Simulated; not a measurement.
The gradient vanishes at this geometry of RuF4 (point group D2d).

```xyz
5

Ru     0.0000     0.0000     0.0005
F      1.8359     0.0001     0.1735
F     -0.0039     1.8370    -0.1611
F     -1.8333    -0.0052     0.1992
F      0.0013    -1.8318    -0.2120
```
Charge 0, spin multiplicity 5.

Problem. Minimum or saddle, according to r2SCAN/def2-TZVP with def2 ECPs, unrestricted?

Solution. Minimum. Vibrational wavenumbers (cm⁻¹): 56, 172, 246, 246, 264, 624, 672, 714, 714. No other multiplicity that converged ends lower. At this point <S²> = 6.01. Spin–orbit coupling is left out, which matters for heavy atoms.
